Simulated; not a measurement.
Ionisation ladder of zirconium, from Zr to Zr21+. Each ion is in the ground configuration listed by NIST, and IE = E(next ion) - E(this ion). Calculated with a radial shooting solver on a logarithmic mesh with Libxc functionals: scalar-relativistic Kohn-Sham, PBE, spin-unpolarised, spherical densities, point nucleus.

species,configuration,E (hartree),"IE, Delta-SCF (eV)",<r> HOMO (bohr),"IE, NIST (eV)",kind,error (eV)
Zr,[Kr] 4d2 5s2,-3598.53102,7.137,2.30,6.634,exp.,+0.503
Zr+,[Kr] 4d2 5s1,-3598.26873,12.940,3.43,13.130,exp.,-0.190
Zr2+,[Kr] 4d2,-3597.79318,22.626,2.01,23.170,semi-emp.,-0.544
Zr3+,[Kr] 4d1,-3596.96167,34.218,1.84,34.418,exp.,-0.201
Zr4+,[Kr],-3595.70420,80.952,1.32,80.35,semi-emp.,+0.604
Zr5+,[Ar] 3d10 4s2 4p5,-3592.72928,97.734,1.28,96.38,semi-emp.,+1.354
Zr6+,[Ar] 3d10 4s2 4p4,-3589.13760,115.14,1.25,112,theory,+3.1
Zr7+,[Ar] 3d10 4s2 4p3,-3584.90635,133.10,1.22,133.7,semi-emp.,-0.6
Zr8+,[Ar] 3d10 4s2 4p2,-3580.01512,151.54,1.19,153,theory,-1.5
Zr9+,[Ar] 3d10 4s2 4p1,-3574.44599,170.41,1.17,172.02,semi-emp.,-1.6
Zr10+,[Ar] 3d10 4s2,-3568.18363,216.78,1.07,214.9,semi-emp.,+1.9
Zr11+,[Ar] 3d10 4s1,-3560.21717,237.72,1.06,236.25,exp.,+1.5
Zr12+,[Ar] 3d10,-3551.48096,428.03,0.441,426,theory,+2.0
Zr13+,[Ar] 3d9,-3535.75125,476.22,0.431,470,theory,+6.2
Zr14+,[Ar] 3d8,-3518.25042,526.12,0.422,520,theory,+6.1
Zr15+,[Ar] 3d7,-3498.91568,577.70,0.413,573,theory,+4.7
Zr16+,[Ar] 3d6,-3477.68562,630.91,0.405,622,theory,+8.9
Zr17+,[Ar] 3d5,-3454.50006,685.73,0.397,690,theory,-4.3
Zr18+,[Ar] 3d4,-3429.30005,742.11,0.389,745,theory,-2.9
Zr19+,[Ar] 3d3,-3402.02786,800.04,0.382,803,theory,-3.0
Zr20+,[Ar] 3d2,-3372.62697,859.47,0.376,863,theory,-3.5
Zr21+,[Ar] 3d1,-3341.04220,920.35,0.369,922,theory,-1.6

Reference values: NIST Atomic Spectra Database (exp. = measured, semi-emp. = semi-empirical, theory = theoretical value adopted there). Errors are taken from the NIST values before rounding. The ionisation energy per charge of the ion left behind rises most, in proportion, at Zr4+ ([Kr]), from 8.554 to 16.190 eV. Against the entries that are not theoretical the mean signed error is +0.5 % and the largest +7.6 %. Spin polarisation and multiplet splitting are left out, so open shells lie too high by an amount that depends on their filling.

Beside tabulated values, note that spin-unpolarised runs miss the spin-polarisation part of the exchange energy of open shells.

Run times: 23 timed runs behind this took 0.06 to 0.12 s of wall time each (median 0.07 s), on one thread (processor not recorded).
